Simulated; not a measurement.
`[NH2][Ge]([NH2])([Cl])[Cl]` + CH₄ → `[CH3][Ge]([NH2])([Cl])[Cl]` + NH₃  (formal exchange of groups at a Ge–N bond)

Gas-phase electronic energies from the program, PBE0-D4/def2-TZVP geometries. CCSD(T)/CBS adds triple-zeta CCSD(T) − MP2 to the extrapolated MP2 energy (def2 sets, frozen cores). This one scheme is used for every species. DFT in def2-TZVPP. B3LYP here is the variant with VWN-RPA as its local correlation; programs differ in this. For Ge outer-core shells are correlated without core-valence functions, which leaves a few kJ/mol of doubt a bond. Scalar relativity is left out up to krypton. Each species was taken in one conformer, which may not be the lowest.

`[NH2][Ge]([NH2])([Cl])[Cl]`:

Cartesian coordinates in Å:
```
N -0.776 -1.325 0.398
Ge 0.182 0.203 0.347
N 0.269 0.758 -1.367
Cl -0.622 1.875 1.435
Cl 2.051 -0.278 1.295
H -1.736 -1.228 0.097
H -0.734 -1.822 1.277
H 0.622 1.697 -1.491
H 0.745 0.120 -1.990
```

CH₄:

Cartesian coordinates in Å:
```
C 0.000 0.000 0.000
H 0.196 -0.307 1.027
H -1.065 0.192 -0.125
H 0.309 -0.792 -0.681
H 0.561 0.908 -0.221
```

`[CH3][Ge]([NH2])([Cl])[Cl]`:

Cartesian coordinates in Å:
```
C 0.241 1.208 -0.837
Ge 0.055 -0.595 -0.159
N -0.464 -0.882 1.554
Cl -1.402 -1.609 -1.368
Cl 1.958 -1.573 -0.344
H 0.989 1.741 -0.249
H 0.558 1.170 -1.879
H -0.717 1.723 -0.767
H 0.187 -0.587 2.267
H -1.405 -0.597 1.783
```

NH₃:

Z-matrix (Å, degrees):
```
N
H 1 1.013
H 1 1.013 2 107.1
H 1 1.013 2 107.1 3 -114.5
```

| level | ΔE (kJ/mol) |
| --- | --- |
| revPBE-D4 | 33.8 |
| B3LYP-D4 | 36.0 |
| r2SCANh-D4 | 36.0 |
| CAM-B3LYP-D4 | 36.8 |
| PBE0 | 32.5 |
| B3LYP | 36.2 |
| HF/def2-SVP | 45.8 |
| HF/def2-TZVPP | 40.7 |

(1) What does CCSD(T)/CBS give? (Estimate.)

Largest T1 diagnostic among the species: 0.010.

## Answers

(1) Computed: +31.1 kJ/mol. The listed levels differ from it by 2.7, 4.9, 4.9, 5.7, 1.4, 5.1, 14.7, 9.6 kJ/mol.

In def2-TZVPP, CCSD(T) changes the Hartree–Fock value by −7.3 kJ/mol (the triples alone add −0.0 kJ/mol) and MP2 changes it by −7.1 kJ/mol. Leaving LDA and LC-ωPBE aside and taking each functional with its dispersion term where it has one, the values, not all of them listed here, spread over 4.7 kJ/mol, from PBE0-D4 to B97M-V.

CCSD(T)/CBS has its own doubt, a few kJ/mol and more with outer-core shells, so smaller differences from it don't rank the levels.

Wall times of runs on species here (4 to 10 atoms): LC-wPBE/def2-TZVPP single point, 0.75 s on 2 threads; PBE0-D4/def2-TZVPP single point (4 runs), 0.25 to 4.6 s each on 2 to 4 threads; CAM-B3LYP-D4/def2-TZVPP single point (4 runs), 0.35 to 5.5 s each on 2 to 4 threads; CCSD(T)/def2-SVP single point (4 runs), 0.2 to 9 s each on 2 to 4 threads; PBE0-D4/def2-TZVP relaxation (4 runs), 0.85 to 32 s each on 2 to 4 threads; CCSD(T)/def2-TZVPP single point (4 runs), 0.55 s to 4.6 min each on 2 to 4 threads. They ran on various AMD EPYC and Arm Neoverse processors (where recorded). Some hosts were shared, and the program was a development build.
